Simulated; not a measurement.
Consider the ligand exchange at a Ga–C bond: `OC#C[CH2][GaH2]` + HI → `[GaH2][I]` + `CC#CO`.

Program: an electronic-structure code. Geometries: PBE0-D4/def2-TZVP. ΔE: electronic, gas phase. CCSD(T)/CBS adds triple-zeta CCSD(T) − MP2 to the extrapolated MP2 energy (def2 sets, frozen cores). DFT in def2-TZVPP. B3LYP here is the variant with VWN-RPA as its local correlation; programs differ in this. HSE06 is defined as in plane-wave codes. def2 core potentials past Kr. For Ga, I outer-core shells are correlated without core-valence functions, which leaves a few kJ/mol of doubt a bond. Scalar relativity is left out up to krypton. Each species was taken in one conformer, which may not be the lowest.

| level | ΔE (kJ/mol) | difference from CCSD(T)/CBS |
| --- | --- | --- |
| PBE-D4 | -148.5 | 3.0 |
| revPBE-D4 | -144.9 | 6.6 |
| BLYP-D4 | -146.7 | 4.8 |
| r2SCAN-D4 | -155.0 | -3.5 |
| PBE0-D4 | -154.1 | -2.6 |
| B3LYP-D4 | -152.3 | -0.8 |
| r2SCANh-D4 | -156.6 | -5.1 |
| r2SCAN0-D4 | -159.0 | -7.5 |
| HSE06-D4 | -154.7 | -3.2 |
| BHLYP-D4 | -161.7 | -10.2 |
| CAM-B3LYP-D4 | -150.2 | 1.3 |
| ωB97X-V | -152.0 | -0.5 |
| ωB97M-V | -151.4 | 0.1 |
| B2PLYP | -155.5 | -4.0 |
| PBE-QIDH | -157.7 | -6.2 |
| PBE | -150.9 | 0.6 |
| revPBE | -152.6 | -1.1 |
| BLYP | -152.1 | -0.6 |
| r2SCAN | -155.9 | -4.4 |
| PBE0 | -156.3 | -4.8 |
| B3LYP | -156.1 | -4.6 |
| r2SCANh | -157.5 | -6.0 |
| r2SCAN0 | -160.0 | -8.5 |
| HSE06 | -156.6 | -5.1 |
| BHLYP | -162.7 | -11.2 |
| CAM-B3LYP | -152.3 | -0.8 |
| LC-ωPBE | -150.0 | 1.5 |
| HF/def2-SVP | -175.3 | -23.8 |
| CCSD/def2-SVP | -158.0 | -6.5 |
| CCSD(T)/def2-SVP | -156.2 | -4.7 |
| HF/def2-TZVPP | -174.8 | -23.3 |
| MP2/def2-TZVPP | -152.7 | -1.2 |
| SCS-MP2/def2-TZVPP | -152.7 | -1.2 |
| CCSD/def2-TZVPP | -150.3 | 1.2 |
| CCSD(T)/def2-TZVPP | -148.3 | 3.2 |
| HF/def2-QZVPP | -174.7 | -23.2 |
| MP2/def2-QZVPP | -154.5 | -3.0 |
| SCS-MP2/def2-QZVPP | -154.6 | -3.1 |
| HF/CBS(def2) | -174.6 | -23.1 |
| CCSD/CBS(def2) | -153.5 | -2.0 |
| CCSD(T)/CBS | -151.5 | 0 |

Largest T1 diagnostic among the species: 0.013.

The D4 term adds +3.7 kJ/mol with B3LYP and +2.1 kJ/mol with PBE0; it sums over pairs of atoms, weighted by their polarisabilities, and B3LYP, whose exchange is more repulsive, gets the larger term. From PBE to PBE0 (25 % exact exchange), in def2-TZVPP and without D4, ΔE moves by −5.4 kJ/mol.

CCSD(T)/CBS has its own doubt, a few kJ/mol and more with outer-core shells, so smaller differences from it don't rank the levels.

Wall-clock times of runs on species here (2 to 10 atoms): revPBE-D4/def2-TZVPP single point (4 runs), 0.3 to 1.1 s each; PBE-D4/def2-TZVPP single point (4 runs), 0.4 to 1.4 s each; CCSD(T)/def2-SVP single point (4 runs), 0.35 to 2.8 s each; r2SCANh-D4/def2-TZVPP single point (4 runs), 0.65 to 2.2 s each; wB97M-V/def2-TZVPP single point (4 runs), 1.2 to 4.7 s each; PBE0-D4/def2-TZVP vibrational analysis (4 runs), 3.6 to 64 s each. They ran on 2 to 4 threads of AMD EPYC 9R45 or Intel Xeon Platinum 8488C (where recorded). Some hosts were shared, and the program was a development build.
